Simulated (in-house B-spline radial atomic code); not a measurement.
**One electron outside the [Ar] 3d10 core: Bh LXXIX (Bh78+)**

Computed with an all-electron radial atomic-structure program (B-spline basis), no-pair Dirac-Coulomb Hamiltonian, finite nucleus. Rungs: frozen-core Dirac-Hartree-Fock (DHF); Brueckner orbitals from the second-order correlation potential; the same with the Coulomb interaction screened by the core and the hole-particle interaction summed; Breit and QED terms from differences of relaxed Dirac-Fock atoms, where computed. Partial waves beyond l = 6 are extrapolated. The tables show a selection of states; those near core-excited levels, with erratic corrections or far from their DHF start are never shown.

Command:
```bash
python run_mb.py task.json out
```
Settings (nuclear radius in fm, box in bohr, cutoff in hartree):
```
basis_form          2
Z                   107
core_configuration  [Ar] 3d10
rms_radius          5.97332
mass_number         270
speed_of_light      137.036
box_radius          2.673
lmax                6
intervals           56
virtual_cutoff      22898.0
```

Time taken, with all properties: 84 s on 1 thread of Intel(R) Xeon(R) 6975P-C (shared host).

Removal energies (eV):

```
state      DHF  second order  screened  Breit + QED    final
4s1/2  7160.85       7163.35   7163.26        -16.6  7146.64
4p1/2  6967.24       6970.05   6969.95        -16.5  6953.42
4p3/2  6210.83       6212.79   6212.73        -8.25  6204.48
4d3/2  5941.02             ?         ?            ?        ?
4d5/2  5798.49       5800.65   5800.59        -4.23  5796.36
4f5/2  5524.86       5527.11   5527.06            -        -
4f7/2  5478.73             ?         ?            ?        ?
5s1/2  4303.31       4304.65   4304.58        -7.56  4297.02
5p1/2  4208.51       4210.01   4209.93        -7.56  4202.37
```

(1) What does correlation do to 4f7/2?

(2) What does correlation do to 4d3/2?

(3) How does the lowest state compare with the NIST ionisation energy?

Electric-dipole lines from 4s1/2 (reduced matrix elements in atomic units, length form, static core polarisation, sign of DHF taken positive):

```csv
upper,DHF,+ core polarisation,+ Brueckner,λ (nm),A (s⁻¹)
4p1/2,0.1803,0.176,0.1759,6.4165,1.19e+11
```

Magnetic hyperfine constants per unit nuclear g factor (MHz, nucleus as a uniformly magnetised ball; they apply to isotopes with nuclear spin):

```
state        DHF  + core polarisation  + Brueckner
4s1/2  1.574e+07            1.614e+07    1.616e+07
4p1/2    6.4e+06            6.563e+06    6.573e+06
4p3/2     268800               280800       281300
5s1/2  7.356e+06            7.521e+06    7.527e+06
5p1/2  3.026e+06            3.093e+06    3.096e+06
```

Answers

(1) It adds 2.019 eV to the removal energy in second order and 1.979 eV with screening, giving 5480.71 eV before Breit and QED terms, which weren't computed for this state.

(2) It adds 2.463 eV to the removal energy in second order and 2.386 eV with screening; Breit and QED add -6.11 eV, for a final 5937.3 eV.

(3) 4s1/2 is bound by 7146.6 eV, without recoil; NIST lists 7140 ± 120 eV (tabulated theory), a difference of +6.6 eV.
